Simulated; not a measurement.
In(PMe3)H3 (C₃H₁₂InP). Charge 0, multiplicity 1. Geometry PBE-D4/def2-SVP.

Cartesian coordinates in Å:
```
C 0.306 -1.712 0.669
C -0.402 -0.353 -1.786
C 1.738 0.673 -0.129
In -1.747 1.488 1.329
P 0.037 -0.028 -0.027
H 1.043 -2.291 0.075
H -0.661 -2.254 0.687
H 0.665 -1.620 1.713
H -1.385 -0.864 -1.825
H -0.498 0.613 -2.319
H 0.360 -0.981 -2.292
H 1.692 1.663 -0.623
H 2.130 0.820 0.896
H 2.423 0.009 -0.696
H -0.840 1.648 2.823
H -3.074 0.340 1.280
H -1.786 2.851 0.223
```

In the def2 sets In takes a core potential, while STO-3G treats all electrons; there is no spin–orbit coupling.

Problem. Estimate the orbital energies around the gap (eV) with HF/STO-3G, r2SCAN-D4/def2-TZVP, B97M-V/def2-TZVP, PBE0-D4/def2-TZVP, r2SCAN0-D4/def2-TZVP.

Solution. 
| orbital | HF/STO-3G | r2SCAN-D4/def2-TZVP | B97M-V/def2-TZVP | PBE0-D4/def2-TZVP | r2SCAN0-D4/def2-TZVP |
| --- | --- | --- | --- | --- | --- |
| HOMO−5 | -12.03 | -10.03 | -9.92 | -11.10 | -11.34 |
| HOMO−4 | -12.03 | -9.16 | -9.29 | -10.18 | -10.37 |
| HOMO−3 | -11.57 | -9.16 | -9.29 | -10.18 | -10.37 |
| HOMO−2 | -8.06 | -6.59 | -6.70 | -7.46 | -7.61 |
| HOMO−1 | -7.32 | -6.30 | -6.39 | -7.17 | -7.36 |
| HOMO | -7.31 | -6.29 | -6.38 | -7.16 | -7.35 |
| LUMO | 9.71 | -0.02 | -0.44 | 0.20 | 0.50 |
| LUMO+1 | 11.52 | 0.02 | -0.17 | 0.57 | 0.77 |
| LUMO+2 | 11.52 | 0.03 | -0.16 | 0.58 | 0.78 |
| LUMO+3 | 12.75 | 0.59 | 0.09 | 0.72 | 1.15 |
| LUMO+4 | 13.53 | 1.16 | 1.01 | 1.62 | 1.97 |
| LUMO+5 | 16.40 | 1.55 | 1.09 | 1.63 | 2.17 |

Time and hardware: 5 timed runs behind this (inputs of 17 atoms) took 0.45 to 18 s of wall time each (median 7 s), on 4 threads of Arm Neoverse V1. For example: PBE0-D4/def2-TZVP single point, 6 s; r2SCAN-D4/def2-TZVP single point, 7 s; r2SCAN0-D4/def2-TZVP single point, 9 s; B97M-V/def2-TZVP single point, 18 s. This isn't a like-for-like benchmark. The hosts were shared, and the program was a development build.
